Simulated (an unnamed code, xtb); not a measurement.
One start relaxed at several levels (xtb for GFN2-xTB, else the unnamed code in def2-TZVP; the unnamed code runs restricted): H6O2Si3 (intended: SMILES O1[SiH2]O[SiH2][SiH2]1), bond Si2-H6 stretched by 1.4 A.

```xyz
11

O      0.2307    -0.8738     1.3417
Si    -0.9935     0.3162     1.0565
O     -0.4808     1.5437    -0.0507
Si     0.3884     0.6963    -1.2584
Si     0.9306    -1.1463    -0.1970
H     -1.6890     1.5494     3.5530
H     -2.1960    -0.3442     0.5244
H     -0.4846     0.4024    -2.4045
H      1.5875     1.4515    -1.6495
H      0.3163    -2.3190    -0.8370
H      2.3902    -1.2763    -0.0784
```
Charge 0, spin multiplicity 1.

Bonds are judged by distance (1.2 times the sum of covalent radii, 1.32 for bridging hydrogen, 1.5 where pieces are held stiffly; atoms across a flat four-ring of two O, N, S or halogen bridges, and doubly bridged s-block atoms, are not joined).

```tsv
level	first stationary point	lowering from it (kcal/mol)	final structure	point group	O–Si bonds (Å)	Si–Si bonds (Å)	Si–H bonds (Å)	lowest mode (cm⁻¹)	rough cost (core-s, shared machine)
GFN2-xTB	minimum	0.0	same bonds	C2v	1.631 to 1.649	2.318	1.450 to 1.465	126	-
PBE	minimum	0.0	same bonds	C2v	1.666 to 1.684	2.372	1.491 to 1.497	98	500
PBE0	minimum	0.0	same bonds	C2v	1.648 to 1.665	2.362	1.480 to 1.487	105	1000
```
